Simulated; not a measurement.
F+, 8 electrons, occupied as [He] 2s2 2p4 (the NIST ground configuration). All-electron calculation, non-relativistic Kohn-Sham, BLYP, spin-polarised, spherical densities, point nucleus; open shells are filled with parallel spins first. Program: a radial shooting solver on a logarithmic mesh with Libxc functionals.

Local quantities along the radius. ELF = 1/(1 + alpha^2) is the electron localisation function; alpha = (tau - tau_W)/tau_unif compares the Pauli kinetic energy density with that of the uniform gas (summed over spins); r v_xc is r times the local exchange-correlation potential of spin up (hartree bohr).

r (bohr),ELF,alpha,r v_xc
0.006176,1.000,0.003944,-0.08508
0.006853,1.000,0.004010,-0.08987
0.007604,1.000,0.004084,-0.09513
0.008437,1.000,0.004167,-0.1009
0.009362,1.000,0.004262,-0.1072
0.01039,1.000,0.004371,-0.1142
0.01153,1.000,0.004494,-0.1218
0.01279,1.000,0.004635,-0.1301
0.01419,1.000,0.004797,-0.1392
0.01575,1.000,0.004984,-0.1491
0.01747,1.000,0.005200,-0.1598
0.01939,1.000,0.005452,-0.1715
0.02151,1.000,0.005746,-0.1841
0.02387,1.000,0.006092,-0.1977
0.02649,1.000,0.006501,-0.2122
0.02939,1.000,0.006988,-0.2278
0.03261,1.000,0.007573,-0.2445
0.03618,1.000,0.008282,-0.2621
0.04015,1.000,0.009150,-0.2807
0.04455,1.000,0.01022,-0.3001
0.04943,1.000,0.01157,-0.3203
0.05485,1.000,0.01327,-0.3411
0.06086,1.000,0.01546,-0.3623
0.06753,1.000,0.01832,-0.3836
0.07494,1.000,0.02213,-0.4048
0.08315,0.999,0.02730,-0.4255
0.09226,0.999,0.03448,-0.4452
0.1024,0.998,0.04465,-0.4635
0.1136,0.996,0.05944,-0.4799
0.126,0.993,0.08149,-0.4938
0.1399,0.987,0.1153,-0.5049
0.154,0.974,0.1633,-0.5123
0.1708,0.943,0.2452,-0.5170
0.1895,0.875,0.3780,-0.5186
0.2103,0.740,0.5924,-0.5177
0.2334,0.538,0.9266,-0.5152
0.259,0.337,1.402,-0.5120
0.2873,0.207,1.959,-0.5091
0.3188,0.148,2.399,-0.5088
0.3538,0.141,2.472,-0.5192
0.3925,0.180,2.136,-0.5514
0.4356,0.277,1.616,-0.6034
0.4833,0.431,1.150,-0.6613
0.5363,0.595,0.8252,-0.7144
0.595,0.720,0.6241,-0.7591
0.6603,0.796,0.5058,-0.7946
0.7326,0.839,0.4386,-0.8206
0.8129,0.860,0.4035,-0.8362
0.902,0.868,0.3905,-0.8408
1.001,0.865,0.3956,-0.8337
1.111,0.851,0.4180,-0.8146
1.232,0.825,0.4605,-0.7841
1.367,0.782,0.5286,-0.7431
1.517,0.714,0.6326,-0.6938
1.684,0.616,0.7897,-0.6393
1.868,0.486,1.029,-0.5842
2.073,0.338,1.401,-0.5339
2.3,0.201,1.993,-0.4936
2.552,0.102,2.966,-0.4650
2.832,0.045,4.633,-0.4403
3.142,0.017,7.629,-0.3976
3.486,0.006,13.33,-0.3204
3.869,0.002,24.86,-0.2401

On this mesh the ELF has minima near r = 0.35 bohr, which separate the shells, and maxima near 0.90 (0.87).

Cost: the calculation behind this took 0.07 s of wall time on one thread (processor not recorded).
